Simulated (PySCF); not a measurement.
Screening by computed properties: pick the candidate that meets the target.

Species are written as SMILES; each is one conformer at its optimised geometry, gas phase, non-relativistic unless stated. Electronic properties by PySCF.

The conformers computed, where there is a choice (atom-mapped SMILES and torsion angles):
- `[CH2:1]=[CH:2][P@:3](=[O:4])([OH:5])[C:6]#[C:7][CH3:8]`: C1–C2–P3–O4 -8°, H–O5–P3–C2 135°
- `[F:1][C@H:2]([Cl:3])[CH2:4][O:5][C:6]1=[CH:7][CH2:8]1`: F1–C2–C4–O5 -168°, C2–C4–O5–C6 -95°, C4–O5–C6–C7 173°
- `[CH2:1]=[CH:2][SiH2:3][C:4](=[O:5])[OH:6]`: C1–C2–Si3–C4 175°, C2–Si3–C4–O5 10°, H–O6–C4–Si3 -179°
- `[CH2:1]=[CH:2][C@H:3]([F:4])[CH2:5][C:6](=[O:7])[Cl:8]`: C1–C2–C3–F4 6°, C2–C3–C5–C6 -73°, C3–C5–C6–O7 -5°
- `[CH2:1]=[C:2]([CH:3]=[O:4])[SiH2:5][NH2:6]`: C1–C2–C3–O4 -173°, C1–C2–Si5–N6 -3°, H–N6–Si5–C2 170°, H–N6–Si5–C2 -55°
- `[CH2:1]=[CH:2][P@:3]1(=[O:4])[CH:5]=[C:6]1[O:7][CH3:8]`: C1–C2–P3–O4 -1°, C5–C6–O7–C8 174°
- `[CH3:1][CH2:2][PH:3][CH3:4]`: C1–C2–P3–C4 -169°
- `[CH3:1][O:2][c:3]1[o:4][cH:5][p:6][c:7]1[CH3:8]`: C1–O2–C3–O4 -2°

Problem. Wanted: static isotropic polarisability below 72 au (CAM-B3LYP/def2-SVPD) and lowest singlet excitation below 6.2 eV (TDDFT CAM-B3LYP/def2-SVPD), at GFN2-xTB geometries. Which candidate meets both?
A. `C=C[P@](=O)(O)C#CC`
B. `C=C[SiH2]C(=O)O`
C. `C=C[C@H](F)CC(=O)Cl`
D. `C=C(C=O)[SiH2]N`
E. `F[C@H](Cl)COC1=CC1`

Solution. B. Computed values:
| species | static isotropic polarisability | lowest singlet excitation |
| --- | --- | --- |
| C=C[SiH2]C(=O)O | 70.6 au | 5.09 eV |
| C=C(C=O)[SiH2]N | 73.2 au | 3.81 eV |
| F[C@H](Cl)COC1=CC1 | 75.4 au | 6.38 eV |
| C=C[C@H](F)CC(=O)Cl | 77.7 au | 5.20 eV |
| C=C[P@](=O)(O)C#CC | 88.8 au | 5.93 eV |

Problem. Wanted: lowest triplet excitation (Tamm–Dancoff) above 4.45 eV (TDA CAM-B3LYP/def2-SVPD) and electronic spatial extent ⟨r²⟩ about the centre of nuclear charge below 1000 bohr² (CAM-B3LYP/def2-SVPD), at GFN2-xTB geometries. Which candidate meets both?
A. `c1oc(c(p1)C)OC` (C5H7O2P)
B. `C=C[P@](=O)(O)C#CC` (C5H7O2P)
C. `C=C[P@]1(=O)C=C1OC` (C5H7O2P)
D. `C=C(C=O)[SiH2]N` (C3H7NOSi)
E. `C([C@H](F)CC(=O)Cl)=C` (C5H6ClFO)
F. `CCPC` (C3H9P)

Solution. F. Computed values:
| species | lowest triplet excitation (Tamm–Dancoff) | electronic spatial extent ⟨r²⟩ about the centre of nuclear charge |
| --- | --- | --- |
| c1oc(c(p1)C)OC (C5H7O2P) | 3.00 eV | 1130 bohr² |
| C=C(C=O)[SiH2]N (C3H7NOSi) | 3.31 eV | 798 bohr² |
| C=C[P@]1(=O)C=C1OC (C5H7O2P) | 4.18 eV | 1214 bohr² |
| C=C[P@](=O)(O)C#CC (C5H7O2P) | 4.37 eV | 1384 bohr² |
| C([C@H](F)CC(=O)Cl)=C (C5H6ClFO) | 4.52 eV | 1453 bohr² |
| CCPC (C3H9P) | 5.35 eV | 516 bohr² |

Problem. Wanted: dipole moment between 1.7 D and 3.7 D (CAM-B3LYP/def2-SVPD) and HOMO–LUMO gap below 9.3 eV (CAM-B3LYP/def2-SVPD), at GFN2-xTB geometries. Which candidate meets both?
A. `[P@@](=O)(C#CC)(C=C)O`
B. `COc1ocpc1C`
C. `C1[P@@](C=C)(C=1OC)=O`
D. `F[C@H](Cl)COC1=CC1`

Solution. B. Computed values:
```
              species  dipole moment  HOMO–LUMO gap
   F[C@H](Cl)COC1=CC1         1.19 D        9.13 eV
           COc1ocpc1C         2.15 D        7.69 eV
[P@@](=O)(C#CC)(C=C)O         3.48 D        9.47 eV
C1[P@@](C=C)(C=1OC)=O         3.90 D        8.56 eV
```

Problem. Wanted: smallest rotational constant above 1.3 GHz (GFN2-xTB) and HOMO energy above -9.4 eV (CAM-B3LYP/def2-SVPD), at GFN2-xTB geometries. Which candidate meets both?
A. `C=C(C=O)[SiH2]N`
B. `C=C[P@](=O)(O)C#CC`
C. `C([C@@H](F)C=C)C(Cl)=O`
D. `C=C[P@]1(=O)C=C1OC`

Solution. A. Computed values:
| species | smallest rotational constant | HOMO energy |
| --- | --- | --- |
| C([C@@H](F)C=C)C(Cl)=O | 0.761 GHz | -9.45 eV |
| C=C[P@](=O)(O)C#CC | 0.898 GHz | -9.34 eV |
| C=C[P@]1(=O)C=C1OC | 1.067 GHz | -8.67 eV |
| C=C(C=O)[SiH2]N | 1.486 GHz | -8.87 eV |

Run times: 8 timed runs behind this (TDDFT CAM-B3LYP/def2-SVPD; inputs of 12 to 15 atoms) took 29 s to 2.2 min of wall time each (median 70 s), on one thread of various AMD EPYC and Intel Xeon processors (where recorded). Some hosts were shared with other jobs.
